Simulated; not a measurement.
Reactions of C4H10O (`CCCCO`).

Computed with an electronic-structure code on PBE0-D4/def2-TZVP structures; ΔE is electronic, products minus reactants. CCSD(T)/CBS adds triple-zeta CCSD(T) − MP2 to the extrapolated MP2 energy (def2 sets, frozen cores). This one scheme is used for every species. DFT in def2-TZVPP. For Ga, Se outer-core shells are correlated without core-valence functions, which leaves a few kJ/mol of doubt a bond. Scalar relativity is left out up to krypton. Each species was taken in one conformer, which may not be the lowest.

```csv
reaction,CCSD(T)/CBS(def2) (eV)
`CCCCO` + H₂ → `CCCO` + CH₄,-0.70
`CCCCO` → `CCC(C)O`,?
`CCCCO` → `CC(C)(C)O`,?
`CCCCO` + NH₃ → `CCCN` + CH₃OH,0.51
`CCCCO` → `CC(C)CO`,-0.07
`CCCCO` + `CCCC#N` → `CCCCCCCC#N` + H₂O,?
`CCCCO` → `CCOCC`,0.32
`CCCCO` + `NBF` → `OCNBF` + `CCC`,0.19
`CCCCO` + `[OH][GaH][SH]` → `C[O][GaH][SH]` + `CCCO`,0.62
`CCCCO` + `[F][Ga]([F])[SeH]` → `C[Se][Ga]([F])[F]` + `CCCO`,0.05
```

(1) Fill in the missing values. (Estimate.)

Largest T1 diagnostic: 0.014, for `C[O][GaH][SH]`.

Answers

(1) Computed: `CCCCO` → `CCC(C)O`: -0.17 eV; `CCCCO` → `CC(C)(C)O`: -0.34 eV; `CCCCO` + `CCCC#N` → `CCCCCCCC#N` + H₂O: -0.51 eV.

Wall times of runs on species here: PBE0-D4/def2-TZVP vibrational analysis (16 runs), 0.15 s to 3.7 min each. They ran on 2 to 4 threads of various AMD EPYC, Arm Neoverse and Intel Xeon processors (where recorded). Some shared hosts; development build.
